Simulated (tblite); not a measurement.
Species: C3H8AsB2N.
Atom-mapped SMILES: `[CH:1]#[C:2][CH2:3][BH:4][B:5]([NH2:6])[AsH2:7]` (hydrogens: H8 on C1; H9, H10 on C3; H11 on B4; H12, H13 on N6; H14, H15 on As7)

Computed with GFN2-xTB (tblite), gas phase: L-BFGS steps from a force-field or distance-geometry start until the largest atomic force falls under 0.01 eV/Å.

Step 125: E = -494.2758 eV
```
atom  x, y, z in Å  |  force x, y, z in eV/Å
C1      2.1369    1.4442   -1.1132   -0.023  -0.006   0.043
C2      1.8670    0.4921   -0.4381    0.000  -0.003  -0.006
C3      1.5061   -0.6886    0.3185   -0.008   0.033   0.002
B4      0.0107   -1.1860    0.0290   -0.014   0.027  -0.018
B5     -1.1940   -0.1366   -0.2137    0.010  -0.039   0.023
N6     -1.6721    0.5970   -1.2825    0.048  -0.041  -0.005
As7    -2.1844    0.1439    1.6034    0.017   0.049  -0.020
H8      2.3779    2.2929   -1.6807    0.019  -0.011   0.009
H9      1.6012   -0.4555    1.3871   -0.049   0.001  -0.021
H10     2.2449   -1.4693    0.1153   -0.003  -0.017  -0.026
H11    -0.1878   -2.3337    0.2190    0.051  -0.032  -0.022
H12    -1.2764    0.5650   -2.2103   -0.020  -0.002   0.064
H13    -2.4310    1.2586   -1.2144   -0.042   0.036  -0.040
H14    -0.9704    0.6964    2.3045    0.013   0.034  -0.002
H15    -1.8331   -1.2124    2.1541    0.001  -0.026   0.018
```

Step 126: E = -494.2769 eV
```
atom  x, y, z in Å  |  force x, y, z in eV/Å
C1      2.1256    1.4415   -1.1083   -0.005   0.005   0.027
C2      1.8683    0.4872   -0.4316   -0.023   0.016  -0.014
C3      1.5016   -0.6895    0.3277   -0.006   0.018   0.008
B4      0.0092   -1.1881    0.0235    0.005   0.017  -0.054
B5     -1.1897   -0.1345   -0.2218   -0.018  -0.032   0.029
N6     -1.6770    0.5984   -1.2873    0.067  -0.048   0.024
As7    -2.1648    0.1476    1.6041    0.004   0.041  -0.015
H8      2.3651    2.2882   -1.6803    0.018  -0.023   0.020
H9      1.5767   -0.4474    1.3957   -0.028  -0.004  -0.016
H10     2.2455   -1.4697    0.1403   -0.013  -0.007  -0.015
H11    -0.1858   -2.3387    0.1995    0.037  -0.022  -0.012
H12    -1.2873    0.5655   -2.2166   -0.001  -0.010   0.024
H13    -2.4302    1.2659   -1.2163   -0.054   0.035  -0.019
H14    -0.9455    0.6941    2.3001    0.017   0.033  -0.004
H15    -1.8161   -1.2124    2.1494    0.000  -0.018   0.017
```

Q: Estimate the geometry and energy of step 127. (The exact step hangs on the optimiser's Hessian estimate; all steps are aligned on step 126, rigid shifts and turns removed.)

A: E = -494.2776 eV, largest force 0.064 eV/Å
```
atom  x, y, z in Å  |  force x, y, z in eV/Å
C1      2.1192    1.4423   -1.1045    0.009   0.011   0.014
C2      1.8680    0.4874   -0.4267   -0.023   0.021  -0.024
C3      1.5015   -0.6898    0.3300   -0.049   0.024  -0.024
B4      0.0107   -1.1883    0.0214   -0.004  -0.003  -0.064
B5     -1.1866   -0.1338   -0.2217   -0.038  -0.008   0.017
N6     -1.6771    0.5969   -1.2875    0.024  -0.011   0.029
As7    -2.1577    0.1543    1.6038   -0.006   0.025   0.000
H8      2.3604    2.2862   -1.6795    0.017  -0.008   0.020
H9      1.5708   -0.4493    1.3963   -0.014   0.009   0.053
H10     2.2437   -1.4690    0.1434    0.034  -0.043  -0.022
H11    -0.1816   -2.3406    0.1893    0.029  -0.019  -0.006
H12    -1.2911    0.5585   -2.2178    0.005  -0.006   0.012
H13    -2.4293    1.2683   -1.2179   -0.003  -0.016  -0.014
H14    -0.9373    0.6953    2.3027    0.019   0.023  -0.007
H15    -1.8178   -1.2104    2.1469    0.001   0.001   0.017
```

The energy changes by -0.0007 eV. The first-order estimate −F·Δx gives -0.0011 eV and the mean of the old and new forces, exact on a quadratic surface, -0.0007 eV. The step makes an angle of 74° with the force vector and moves no atom by more than 0.011 Å.

What follows is the cost of the whole relaxation. The run took 2.2 s wall on one thread, Arm Neoverse N1 (aarch64), no GPU, shared host with 64 logical CPUs at a one-minute load of 61.
